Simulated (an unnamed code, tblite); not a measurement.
AlEt3 adduct: gap (eV) at several levels, gas phase, relaxed structures; the unnamed code, xTB through tblite. The structures are stationary points that may keep the symmetry of their start.

| species | state | geometry | GFN1-xTB | GFN2-xTB | PBE-D4/def2-SVP | PBE-D4/def2-TZVP | r2SCAN-D4/def2-TZVP | PBE0-D4/def2-TZVP |
| --- | --- | --- | --- | --- | --- | --- | --- | --- |
| Al(PH3)Et3 (C6H18AlP) | singlet | r2SCAN-D4/def2-SVP | 4.08 | 3.20 | 4.40 | 4.22 | 4.67 | 6.33 |
| Al(CNMe)Et3 (C8H18AlN) | singlet | PBE0-D4/def2-SVP | 2.49 | 1.50 | 3.13 | 3.13 | 3.52 | 5.30 |
| Al(SeMe2)Et3 (C8H21AlSe) | singlet | PBE-D4/def2-SVP | 3.22 | 3.08 | 3.92 | 3.84 | 4.28 | 5.96 |
| Al(NHMe2)Et3 (C8H22AlN) | singlet | PBE-D4/def2-SVP | 5.64 | 6.45 | 4.81 | 4.50 | 5.25 | 6.56 |
| Al(NMe3)Et3 (C9H24AlN) | singlet | PBE-D4/def2-SVP | 5.71 | 6.53 | 5.07 | 4.79 | 5.55 | 6.82 |
| Al(NH2tBu)Et3 (C10H26AlN) | singlet | PBE-D4/def2-SVP | 5.67 | 6.40 | 4.52 | 4.21 | 4.96 | 6.24 |

Over the 6 species that have every level, the mean is 4.47 at GFN1-xTB, 4.53 at GFN2-xTB, 4.31 at PBE-D4/def2-SVP, 4.12 at PBE-D4/def2-TZVP, 4.71 at r2SCAN-D4/def2-TZVP, 6.20 at PBE0-D4/def2-TZVP. Orbital gaps grow with the share of exact exchange and aren't one observable across functionals.

Hardware: 89 runs behind this (inputs of 26 to 38 atoms), on 1 to 6 threads of various AMD EPYC, Arm Neoverse and Intel Xeon processors. The unnamed code was a development build.
